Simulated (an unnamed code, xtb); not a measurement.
PBE against B3LYP (VWN5) for [H6NSi2]+, multiplicity 1. Each level is taken at its own relaxed geometries (xtb for GFN2-xTB; the unnamed code for the rest; where no basis is named, def2-TZVP; correlated levels with the program's default frozen cores; DFT functionals carry a dispersion term only where D3 is named).

The structure compared is the lowest at B3LYP (VWN5) among those that both levels reach and that pass the checks made (modes over 15 cm⁻¹, clear bonding, no singlet with degenerate open orbitals and, where defined, T1 under 0.022 for singlets or 0.03 for open shells and <S²> within 0.1 of the pure value). Its geometry at B3LYP (VWN5):

```xyz
9

Si     1.6475    -0.1778    -0.3932
N      0.3208     0.3252     0.4313
Si    -1.4445    -0.0088     0.1123
H      1.4445    -1.0238    -1.5700
H      2.9766     0.2310     0.0691
H      0.4941     0.9126     1.2456
H     -1.9510    -0.7001     1.3072
H     -1.4150    -0.8596    -1.0897
H     -2.0730     1.3014    -0.1127
```
Charge +1, spin multiplicity 1.

```tsv
quantity	GFN2-xTB	PBE	B3LYP (VWN5)	MP2	PBE − B3LYP (VWN5)
[NH3+][SiH]=[SiH2] (C1) above [SiH2]=[NH+][SiH3] (Cs) (kcal/mol)	-	18.9	27.7	-	-8.7
[NH2+]=[SiH][SiH3] (Cs) above [SiH2]=[NH+][SiH3] (Cs) (kcal/mol)	-	-1.8	2.2	6.4	-4.0
mean N–H bond (Å)	1.016	1.027	1.019	1.021	+0.008
shortest N–Si bond (Å)	1.665	1.653	1.641	1.643	+0.012
longest N–Si bond (Å)	1.851	1.831	1.825	1.825	+0.006
mean Si–H bond (Å)	1.454	1.483	1.469	1.464	+0.014
highest mode (cm⁻¹)	3345	3420	3488	3496	-68
harmonic zero-point energy (kcal/mol)	34.21	35.54	36.78	37.51	-1.24
```

Rows whose sign PBE reverses: [NH2+]=[SiH][SiH3] (Cs) above [SiH2]=[NH+][SiH3] (Cs).

A dash: that level gave no like point that passes the checks.

Energy differences are electronic, without zero-point terms. The ab initio and DFT runs are restricted. MP2 started from a stationary point reached with B3LYP (VWN5)/def2-TZVP. Only some starts were tried; other isomers or loose complexes may lie lower. Modes are matched by rank, not by symmetry. 

B3LYP (VWN5) is itself an approximate functional, so these are differences between two approximations. Differences are taken before rounding.
Bonds are judged by distance (1.2 times the sum of covalent radii, 1.32 for bridging hydrogen, 1.5 where pieces are held stiffly; atoms across a flat four-ring of two O, N, S or halogen bridges, and doubly bridged s-block atoms, are not joined).
